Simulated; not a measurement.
Input (PBE0/def2-SVP):

Input:
```yaml
crystal:
  periodic: [false, false, false]
  atoms:
    - {symbol: Ge, position_ang: [-0.03010674, -0.04440254, -0.05546388]}
    - {symbol: H, position_ang: [0.64973470, -0.63247593, 1.29875633]}
    - {symbol: H, position_ang: [-0.88408644, 1.06107216, 0.77554240]}
    - {symbol: H, position_ang: [1.19776738, 0.99228490, -0.29945444]}
basis:
  gaussian:
    orbitals: def2-SVP
hamiltonian:
  xc: {name: PBE0}
total_charge: -1
```

Output:

```
Functional definition: PBE0
integrals: 0.01 GiB planned
467 factors; integrals over basis functions are off by at most 1.4e-3 eV
mean field: 0.11 GiB planned
mean field evaluation 1: about -56552.0125 eV, gradient 2.0e1 eV
mean field evaluation 2: about -56551.9713 eV, gradient 2.1e1 eV
mean field evaluation 4: about -56552.4031 eV, gradient 3.6e-1 eV
mean field evaluation 8: about -56552.4165 eV, gradient 2.5e-3 eV
mean field -56552.41650767 eV, -2078.2629740523 hartree, gradient 7.7e-5 eV, S^2 0.000000; 0 other end points of the search recorded, 0 dependent functions left out
reference -56552.41652857 eV, -2078.2629748202 hartree; 18, 18 occupied and 29, 29 virtual orbitals, 467 factors
Total energy: -56552.41652857 eV, -2078.2629748202 hartree
```

Whether it binds its extra electron was not tested at this geometry.
